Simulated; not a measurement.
The numbers below are computed, except where a source is named.
All-electron atom: Mn4+ in [Ne] 3s2 3p5 3d3 4f1 (not the ground configuration). Level of theory: Dirac Kohn-Sham, RPBE, spin-unpolarised, spherical densities, point nucleus; open shells are shared between the two j in proportion to 2j + 1 (a radial shooting solver on a logarithmic mesh with Libxc functionals).

Unscreened Slater integrals over Kohn-Sham orbitals (eV). Large and small components are both included. Empty in this configuration: 4s1/2.

integral           value
F0(4f7/2,4f7/2)   7.2396
F2(4f7/2,4f7/2)   3.9154
F4(4f7/2,4f7/2)   2.5817
F6(4f7/2,4f7/2)   1.8990
F0(4f7/2,4f5/2)   7.2400
F2(4f7/2,4f5/2)   3.9155
F4(4f7/2,4f5/2)   2.5818
G2(4f7/2,4f5/2)   3.9152
G4(4f7/2,4f5/2)   2.5815
G6(4f7/2,4f5/2)   1.8989
F0(4f7/2,3d5/2)   9.1695
F2(4f7/2,3d5/2)   1.4890
F4(4f7/2,3d5/2)  0.57914
G1(4f7/2,3d5/2)  0.77026
G3(4f7/2,3d5/2)  0.44304
G5(4f7/2,3d5/2)  0.30378
F0(4f7/2,3d3/2)   9.1699
F2(4f7/2,3d3/2)   1.4837
G3(4f7/2,3d3/2)  0.44012
G5(4f7/2,3d3/2)  0.30178
F0(4f7/2,4s1/2)   8.5890
G3(4f7/2,4s1/2)   2.5355
F0(4f5/2,4f5/2)   7.2404
F2(4f5/2,4f5/2)   3.9156
F4(4f5/2,4f5/2)   2.5818
F0(4f5/2,3d5/2)   9.1707
F2(4f5/2,3d5/2)   1.4897
F4(4f5/2,3d5/2)  0.57952
G1(4f5/2,3d5/2)  0.77050
G3(4f5/2,3d5/2)  0.44317
G5(4f5/2,3d5/2)  0.30387
F0(4f5/2,3d3/2)   9.1712
F2(4f5/2,3d3/2)   1.4844
G1(4f5/2,3d3/2)  0.76598
G3(4f5/2,3d3/2)  0.44052
F0(4f5/2,4s1/2)   8.5899
G3(4f5/2,4s1/2)   2.5359
F0(3d5/2,3d5/2)   27.259
F2(3d5/2,3d5/2)   13.213
F4(3d5/2,3d5/2)   8.3492
F0(3d5/2,3d3/2)   27.292
F2(3d5/2,3d3/2)   13.226
G2(3d5/2,3d3/2)   13.215
G4(3d5/2,3d3/2)   8.3503
F0(3d5/2,4s1/2)   14.784
G2(3d5/2,4s1/2)   1.6369
F0(3d3/2,3d3/2)   27.325
F2(3d3/2,3d3/2)   13.239
F0(3d3/2,4s1/2)   14.789
G2(3d3/2,4s1/2)   1.6307
F0(4s1/2,4s1/2)   11.861

The calculation behind this took 0.11 s of wall time on one thread (processor not recorded).
